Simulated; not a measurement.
CH5FOSi, SMILES `FCO[SiH3]`, relaxed with RKS PBE0-D4/def2-TZVP in the Gaussian-basis code of the program from a PBE-D4/def2-SVP geometry. The force threshold is 0.005 eV/Å; the program also tests the step.

The species carries charge 0 and has multiplicity 1.

Start:

```xyz
9

F    -1.864   -0.373    0.032
C    -1.086    0.686    0.480
O     0.079    0.788   -0.254
Si    1.114   -0.539   -0.493
H    -1.665    1.627    0.349
H    -0.879    0.503    1.563
H     1.247   -1.312    0.793
H     2.426    0.067   -0.887
H     0.627   -1.448   -1.583
```

(1) How much energy does the relaxation release, and in how many steps? (An estimate is asked.)

(2) Which bonds change most? (Estimate.)

(3) Give the relaxed structure. (Estimate.)

Results:

(1) Computed: 1.27 kcal/mol, in 11 steps, 1 of them rejected.

(2) Computed: O3–Si4 from 1.700 to 1.660 Å; C2–H6 from 1.119 to 1.097 Å; C2–H5 from 1.113 to 1.092 Å; Si4–H9 from 1.501 to 1.482 Å.

(3) The calculation gave: 
```xyz
9

F    -1.957   -0.265   -0.045
C    -1.083    0.669    0.468
O     0.053    0.735   -0.293
Si    1.118   -0.524   -0.480
H    -1.582    1.641    0.437
H    -0.867    0.363    1.500
H     1.287   -1.214    0.828
H     2.390    0.091   -0.921
H     0.642   -1.495   -1.494
```

Wall-clock times of runs on this molecule (9 atoms): PBE0-D4/def2-SVP single point, 1.1 s; PBE0-D4/def2-TZVP relaxation, 45 s; PBE0-D4/def2-TZVP vibrational analysis, 2 min. They ran on 2 threads of Arm Neoverse V1. The hosts were shared, so the times are rough. The program was a development build.
